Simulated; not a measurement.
# Two structures, one formula

The two ends of one reaction step of C2H10AlAs, singlet (PBE0-D4/def2-TZVP).

A:

| atom | x (Å) | y (Å) | z (Å) |
| --- | --- | --- | --- |
| Al1 | -1.1357 | 1.0233 | -0.6601 |
| C2 | 1.1071 | 0.1777 | 0.8305 |
| C3 | 0.9295 | -1.1280 | 1.5804 |
| H4 | -0.6091 | 2.5201 | -0.6440 |
| H5 | -1.9982 | 0.4454 | 0.5411 |
| H6 | 0.8918 | 0.0381 | -0.2428 |
| As7 | -0.8878 | -0.3201 | -2.6872 |
| H8 | 2.1341 | 0.5480 | 0.8600 |
| H9 | 0.4812 | 0.9715 | 1.2526 |
| H10 | 1.5550 | -1.9155 | 1.1560 |
| H11 | -0.1080 | -1.4664 | 1.5434 |
| H12 | 1.2033 | -1.0130 | 2.6310 |
| H13 | -2.3418 | -0.7631 | -2.6015 |
| H14 | -1.2214 | 0.8820 | -3.5595 |

B:

```xyz
14
angstrom
Al -0.8934 0.9737 0.0884
C 0.7747 0.4733 1.0078
C 0.8853 -0.9702 1.4921
H -0.9609 2.3215 -0.7575
H -2.2483 0.2151 0.4539
H -0.1734 -0.6630 -1.2470
As -0.6819 -0.7349 -2.6959
H 1.6315 0.7378 0.3769
H 0.8424 1.1572 1.8675
H 0.8912 -1.6784 0.6573
H 0.0419 -1.2465 2.1308
H 1.8003 -1.1491 2.0655
H -1.9592 0.0214 -2.3633
H 0.0497 0.5420 -3.0763
```

Program: an electronic-structure code. Basis: def2-TZVPP. Cores are frozen in the correlated methods. Filled d shells of the heavier atoms are correlated. The def2 sets are not built for correlating such inner shells, so the correlated values are less sure here. B3LYP uses VWN-RPA correlation.

(1) Which structure is lower at CCSD(T), and by how much? (Judge from chemistry; the value comes from the calculation.)

No T1 diagnostic of these runs exceeds 0.011.

Results:

(1) Computed: A, by 0.763 eV (electronic energy, against the other). By their contacts, A is a complex of AlAsH₄ ([AlH2][AsH2]) + C₂H₆ (CC) and B is a complex of C₂H₇Al ([CH3][CH2][AlH2]) + AsH₃.

All methods give the same order:

```csv
method,E(B) − E(A) (eV)
SPW92,0.726
PBE-D4,0.757
BLYP-D4,0.704
r2SCAN-D4,0.777
B97M-V,0.706
PBE0-D4,0.798
B3LYP-D4,0.744
r2SCAN0-D4,0.809
BHLYP-D4,0.786
CAM-B3LYP-D4,0.738
wB97X-V,0.756
wB97M-V,0.732
B2PLYP,0.777
PBE-QIDH,0.818
RPA on PBE,0.719
HF,0.857
MP2,0.783
CCSD,0.773
CCSD(T),0.763
```

Labels in which every atom is bracketed show which atoms are joined, not bond orders.

For scale, one of the runs: CCSD(T)/def2-TZVPP, 292 basis functions, launched by `dft run in.yaml --threads 8 --pin off --events-out ev --progress --plain --max-ram 19148MiB`. Time: 3.3 min of wall clock on 8 CPU threads of an Arm Neoverse V1; the host was shared. Peak host memory: 9.1 GiB.
